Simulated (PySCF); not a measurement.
Compound: C₅H₁₄BP.
InChI=1S/C5H14BP/c1-2-7(6)5-3-4-5/h5,7H,2-4H2,1,6H3

Torsions of this conformer, `[BH3-:1][P@H+:2]([CH2:3][CH3:4])[CH:5]1[CH2:6][CH2:7]1`: B1–P2–C3–C4 179°, B1–P2–C5–C6 41°.

The closed-shell ground state was solved at several levels (PySCF, density fitting, gas phase, non-relativistic). One conformer (not necessarily the lowest) at the PBE0-D3(BJ)/def2-SVP geometry, without solvent, vibrations or thermal averaging.

| level | basis functions | total energy (Eh) | HOMO (eV) | LUMO (eV) | gap (eV) | dipole (D) |
| --- | --- | --- | --- | --- | --- | --- |
| PBE/pcSseg-1 | 196 | -564.5984 | -6.78 | -0.21 | 6.57 | 4.94 |
| PBE0/pcSseg-1 | 196 | -564.6739 | -8.09 | 0.62 | 8.71 | 5.08 |

Question: Estimate the row for PBE0/def2-SVPD, a basis of 256 functions; the other rows only guide the guess.

Answer: Total energy -564.4712 Eh, HOMO -8.06 eV, LUMO 0.31 eV, gap 8.37 eV, dipole 5.00 D.

Question: Over all these levels, which gives the widest orbital gap and which the narrowest?

Answer: PBE0/pcSseg-1 (global hybrid, 25 % exact exchange) has the widest, 8.71 eV, and PBE/pcSseg-1 (GGA) the narrowest, 6.57 eV. The two share the basis. From the narrowest to the widest the HOMO moves by -1.31 eV and the LUMO by +0.83 eV.

Question: How far do the dipole and the HOMO energy spread over the levels?

Answer: The dipole runs from 4.94 to 5.08 D (mean 5.01 D) and the HOMO from -8.09 to -6.78 eV.

Wall times with 21 atoms in the input: PBE0/pcSseg-1 NMR shielding, 24 s; PBE/pcSseg-1 NMR shielding, 36 s; TDDFT PBE0/def2-SVPD, 5.9 min. They ran on one thread of Arm Neoverse V2. This isn't a like-for-like benchmark. The hosts were shared, so the times are rough.
